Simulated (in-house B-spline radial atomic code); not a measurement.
Results of a calculation; reference values are marked as such.
Extrapolating the RPA correlation energy in partial waves: the radium ion Ra⁺

All-electron RPA on PBE orbitals from an all-electron radial atomic-structure program (B-spline basis), scalar-relativistic (spin-free one-electron X2C), finite nucleus, configuration [Rn] 7s1, highest spin. Without the two-electron picture change, the correlation of inner shells comes somewhat too large for so heavy an element. RPA overbinds a lone outer s electron by self-correlation, and G0W0 tends to as well. With empty states up to angular momentum L the sums are:

```csv
L,E_c(L) (hartree)
5,-6.727736
6,-7.161915
7,-7.397771
8,-7.532119
```

For large l each further wave adds A/(l + 1/2)⁴, because the basis must build the cusp where two electrons meet.

Problem. Estimate the limit from L = 7 and L = 8.

Solution. Wave 8 adds -0.134348, against a sum of (l + 1/2)⁻⁴ of 1.91569e-04, so A = -701.3. The sum over l > 8 is ζ(4, 9.5) = 4.5445e-04, close to 1/(3 × 9³) = 4.5725e-04. The tail is -0.318711 and the limit -7.85083 hartree.

Problem. How good is the estimate?

Solution. A run to L = 11 sums to -7.69269 and extrapolates to -7.79918 hartree, 11.31 millihartree from the run before, so it has not settled and is itself too deep. The estimate differs from that by -51.65 millihartree, while the bare sum at L = 8 misses 267.1 millihartree (3.4 %).

Cost: 7 timed runs behind this needed 12 to 24 s of wall time each (median 18 s), on one thread of Arm Neoverse N1. The hosts were shared, so the times are rough.
